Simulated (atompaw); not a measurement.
**Building the PAW (atompaw) potential for thallium (Tl) (PBE, scalar-relativistic).**

* Element: Tl (Z = 81)
* Generator: atompaw 4.2.0.5
* Type: PAW
* Functional: PBE
* Relativity: scalar-relativistic
* Frozen core: [Xe] 4f14
* Valence charge: 13
* Reference configuration: 5d10 6s1.75 6p1.25
* Partial waves: 6s (bound): rc 3.00 bohr; 6s channel at 0.1 Ry: rc 3.00 bohr; 6p (bound): rc 3.00 bohr; 6p channel at 2.6 Ry: rc 3.00 bohr; 5d (bound): rc 2.15 bohr; 5d channel at -0.5 Ry: rc 2.15 bohr
* Local potential: ultrasoft scheme with l = 3 at 0 Ry, radius 3.00 bohr
* Core correction: smooth core density matched at 1.95 bohr
* Augmentation charge: sinc compensation charge, radius 3.00 bohr; PAW radius 3.00 bohr; waves and projectors: custom rrkj gramschmidtortho

(1) Estimate the cutoffs (Ry, on a coarse ladder) from which the occupation-weighted sum of valence levels, in a spherical-Bessel basis at the reference potential, stays within 10 and 1 mRy of its value at 400 Ry.

(2) Does the potential have ghost states?

(3) Is the overlap operator S = 1 + Σ q|β⟩⟨β| positive definite (Bessel basis up to 400 Ry)?

(4) Which valence shell sets the plane-wave cutoff?

Answers

(1) 25 Ry and 40 Ry.

(2) No extra level below or beside the all-electron valence levels (s, p, d, f tested).

(3) Yes: its lowest eigenvalue is 0.31 (s channel).

(4) 5d: its level needs 25 Ry to come within 1 mRy, against 6 Ry for 6s.

The atompaw run behind this took 9.6 s of wall time on one thread (processor not recorded).
